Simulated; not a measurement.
Coulomb parameter of the 6d shell of the bohrium ion Bh+ in the model configuration [Rn] 5f14 6d2 7s2 7p2, as a second difference U = [E(n + 0.5) + E(n - 0.5) - 2 E(n)] / (0.5)^2 with all orbitals relaxed. "Bare": the charge of the atom changes with n. "Screened": the 7p shell takes up the change at fixed total charge, which measures U(6d,6d) + U(7p,7p) - 2 U(6d,7p). Calculated with a radial shooting solver on a logarithmic mesh with Libxc functionals: Dirac Kohn-Sham, PBE, spin-unpolarised, spherical densities, finite nucleus; open shells are shared between the two j in proportion to 2j + 1; Fermi nuclear charge, rms radius 5.97 fm (estimated from 0.836 A^(1/3) + 0.57 fm).

| case | configuration | E - E(n) (eV) |
|---|---|---|
| start | [Rn] 5f14 6d2 7s2 7p2 | 0.000 |
| bare +0.5 | [Rn] 5f14 6d2.5 7s2 7p2 | -7.932 |
| bare -0.5 | [Rn] 5f14 6d1.5 7s2 7p2 | 10.320 |
| screened +0.5 | [Rn] 5f14 6d2.5 7s2 7p1.5 | -4.052 |
| screened -0.5 | [Rn] 5f14 6d1.5 7s2 7p2.5 | 4.414 |

U(bare) = 9.549 eV, U(screened by 7p) = 1.451 eV, against the Slater integral F0(6d,6d) = 12.502 eV with frozen orbitals.

Time and hardware: 5 timed runs behind this took 0.21 s of wall time each, on one thread (processor not recorded).
